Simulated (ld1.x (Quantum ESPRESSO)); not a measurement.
**cobalt: PAW pseudisation with Wu–Cohen, scalar-relativistic reference atom.**

| Property | Result |
| --- | --- |
| Element | cobalt |
| Generator | ld1.x (Quantum ESPRESSO) 7.5 |
| Type | PAW |
| Functional | Wu–Cohen |
| Relativity | scalar-relativistic |
| Frozen core | [Ne] |
| Valence charge | 17 |
| Reference configuration | 3s2 3p6 3d7 4s2 4p0 |
| Partial waves | 3s (bound): rcut 1.25, rcutus 1.45 bohr; 4s (bound): rcut 1.25, rcutus 1.45 bohr; 3p (bound): rcut 1.15, rcutus 1.45 bohr; 4p (bound, empty): rcut 1.15, rcutus 1.45 bohr; 3d (bound): rcut 1.15, rcutus 1.30 bohr; 3d channel at -0.3 Ry: rcut 1.15, rcutus 1.30 bohr; 4f channel at 0.35 Ry: rcut 0.90, rcutus 1.15 bohr |
| Local potential | all-electron potential smoothed inside 1.35 bohr (lloc = -2) |
| Core correction | a·sin(br)/r model core inside 0.90 bohr |
| Augmentation charge | PSQ, inside the norm-conserving radii |

All-electron outer shells of the reference configuration (Wu–Cohen, scalar-relativistic, ld1.x):

| shell | level (eV) | outermost node (bohr) | outermost maximum (bohr) |
| --- | --- | --- | --- |
| 2s | -898.57 | 0.08 | 0.21 |
| 2p | -769.98 | – | 0.17 |
| 3s | -102.19 | 0.31 | 0.66 |
| 3p | -65.55 | 0.28 | 0.68 |
| 3d | -8.24 | – | 0.66 |
| 4s | -5.50 | 0.96 | 2.32 |
| 4p | -1.23 | 1.05 | 3.17 |

Calculated quality:

* Cutoffs needed: 70 Ry and 120 Ry (the cutoffs (Ry, on a coarse ladder) from which the occupation-weighted sum of valence levels, in a spherical-Bessel basis at the reference potential, stays within 10 and 1 mRy of its value at 400 Ry)
* Ghost test: no extra level below or beside the all-electron valence levels (s, p, d, f tested) (spherical-Bessel basis up to 400 Ry, 20 bohr box)
* Configuration tests: test run stopped at test 3 of 7 (negative rho)
* Lowest eigenvalue of the overlap operator: 0.09 (s channel)
* Density cutoff estimated by the generator: 643 Ry

Generation and tests took about 3 s on one core of a shared server CPU.
